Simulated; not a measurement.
Nudged elastic band run: CH8B3NSi

input.yaml

```yaml
crystal:
  periodic: [false, false, false]
  atoms:
    - { symbol: B, position_ang: [-1.165637, -1.132512, 0.680263] }
    - { symbol: B, position_ang: [0.225218, -1.47943, 1.601901] }
    - { symbol: B, position_ang: [0.536457, 0.050722, 1.113299] }
    - { symbol: C, position_ang: [0.137054, 0.408373, -0.33667] }
    - { symbol: "N", position_ang: [-0.929229, -0.384677, -0.613264] }
    - { symbol: Si, position_ang: [0.847717, 1.708277, -1.559121] }
    - { symbol: H, position_ang: [-0.204216, -2.268417, 0.637793] }
    - { symbol: H, position_ang: [-2.270573, -1.431273, 1.042946] }
    - { symbol: H, position_ang: [0.25126, -2.040648, 2.658024] }
    - { symbol: H, position_ang: [0.856306, 0.857608, 1.951971] }
    - { symbol: H, position_ang: [-1.395297, -0.468063, -1.517955] }
    - { symbol: H, position_ang: [0.450811, 3.096111, -1.109809] }
    - { symbol: H, position_ang: [2.352404, 1.596706, -1.571249] }
    - { symbol: H, position_ang: [0.295027, 1.457923, -2.94913] }
basis:
  gaussian: { orbitals: "6-31G" }
hamiltonian:
  xc: pbe
  dispersion: d4
neb:
  order_check: false
  images: 7
  f_tol: 0.05
  max_iterations: 35
  initial_path: idpp
  final_atoms:
    - { symbol: B, position_ang: [-1.21352805, -0.9664208, 0.83320724] }
    - { symbol: B, position_ang: [0.23076093, -1.66787363, 1.40481077] }
    - { symbol: B, position_ang: [0.74655799, -0.17631782, 0.97236541] }
    - { symbol: C, position_ang: [0.15017022, 0.41050498, -0.32759108] }
    - { symbol: "N", position_ang: [-1.08981147, -0.13473892, -0.42309362] }
    - { symbol: Si, position_ang: [0.85191481, 1.68758741, -1.5793273] }
    - { symbol: H, position_ang: [-0.53259099, -2.24990456, 0.50327131] }
    - { symbol: H, position_ang: [-2.26113735, -1.09419568, 1.4051933] }
    - { symbol: H, position_ang: [0.35103395, -2.33941062, 2.3871738] }
    - { symbol: H, position_ang: [1.38577167, 0.45676514, 1.77663083] }
    - { symbol: H, position_ang: [-1.7319286, -0.03016342, -1.21016414] }
    - { symbol: H, position_ang: [0.04875227, 1.63454501, -2.86500966] }
    - { symbol: H, position_ang: [0.75230897, 3.07832731, -0.99299296] }
    - { symbol: H, position_ang: [2.29902765, 1.36199559, -1.85547491] }
```

Launched with:

```bash
$ dft run input.yaml --threads 1 --pin off --max-ram 2048MiB --backend cpu --events-out ev --progress --plain --runs-dir out
```

Output, in part (warnings, iteration lines, the closing report on the highest movable image, with atoms numbered from 0):

```
NEB end point (image 0): max|allowed force component| = 1.019e-2 eV/Å (the criterion of neb.relax_end_points is 1.000e-2)
NEB end point (image 8): max|allowed force component| = 1.001e-2 eV/Å (the criterion of neb.relax_end_points is 1.000e-2)
NEB iter   1: max|band force component| = 1.041e0 eV/Å  barrier→ = 0.1212 eV  barrier← = 0.1215 eV  Δτ_max = 0.1439 Å  (243 SCF iters)
NEB iter   2: max|band force component| = 2.070e-1 eV/Å  barrier→ = 0.0233 eV  barrier← = 0.0235 eV  CI = image 4  Δτ_max = 0.0326 Å  (182 SCF iters)
NEB iter   3: max|band force component| = 8.156e-2 eV/Å  barrier→ = 0.0192 eV  barrier← = 0.0195 eV  CI = image 4  Δτ_max = 0.0110 Å  (189 SCF iters)
NEB iter   4: max|band force component| = 5.794e-2 eV/Å  barrier→ = 0.0191 eV  barrier← = 0.0194 eV  CI = image 4  Δτ_max = 0.0071 Å  (189 SCF iters)
NEB iter   5: max|band force component| = 1.664e-2 eV/Å  barrier→ = 0.0188 eV  barrier← = 0.0190 eV  CI = image 4  Δτ_max = 0.0000 Å  (360 SCF iters)
Total energy: -12549.16421159 eV, -461.1732786470 hartree
Atom 0 at    -1.220070    -0.896162     0.897869 Å, force    -0.005149     0.002664     0.005253 eV/Å
Atom 1 at     0.192787    -1.767881     1.281763 Å, force    -0.001792     0.001249    -0.006310 eV/Å
Atom 2 at     0.805522    -0.302021     0.883517 Å, force     0.001424     0.005004     0.001847 eV/Å
Atom 3 at     0.151721     0.424699    -0.312395 Å, force    -0.006568     0.001573    -0.001872 eV/Å
Atom 4 at    -1.140242     0.002634    -0.312671 Å, force     0.008138     0.008428    -0.006382 eV/Å
Atom 5 at     0.876496     1.693648    -1.562704 Å, force    -0.008870    -0.015495     0.015057 eV/Å
Atom 6 at    -0.705682    -2.217104     0.431390 Å, force     0.006318    -0.002415    -0.003589 eV/Å
Atom 7 at    -2.212176    -0.963874     1.570259 Å, force    -0.000547    -0.001422     0.001544 eV/Å
Atom 8 at     0.339933    -2.506376     2.210847 Å, force     0.000887    -0.000116    -0.000781 eV/Å
Atom 9 at     1.573282     0.215747     1.656610 Å, force     0.000487     0.000356    -0.001109 eV/Å
Atom 10 at    -1.849442     0.228847    -1.010915 Å, force    -0.002185    -0.003787     0.002187 eV/Å
Atom 11 at    -0.104660     2.829968    -1.770929 Å, force    -0.000755     0.005227    -0.003869 eV/Å
Atom 12 at     2.185062     2.220603    -1.037997 Å, force     0.008554     0.001713     0.001362 eV/Å
Atom 13 at     1.094770     1.007971    -2.895647 Å, force     0.000058    -0.002979    -0.003338 eV/Å
Dipole moment:    -0.412535     0.395582    -0.613305 e Å
```

The run converged. A vibrational analysis at the climbing image gives one clearly imaginary mode, 71i cm⁻¹: a first-order saddle point. Limits of this set-up: no polarisation functions.

Final band (atoms are numbered from 1 in the order of the input):

| image | path coordinate (Å) | energy (eV) | dihedral N5–C4–Si6–H14 (°) |
| --- | --- | --- | --- |
| 0 | 0.00 | 0.000 | -15 |
| 1 | 0.59 | 0.001 | -30 |
| 2 | 1.17 | 0.008 | -45 |
| 3 | 1.76 | 0.015 | -61 |
| 4 | 2.34 | 0.019 | -76 |
| 5 | 2.92 | 0.017 | -92 |
| 6 | 3.50 | 0.010 | -108 |
| 7 | 4.08 | 0.003 | -123 |
| 8 | 4.66 | 0.000 | -139 |

Time of the run: 2.7 min on 1 thread of Arm Neoverse V2, with other jobs on the host, peak memory 0.14 GiB.
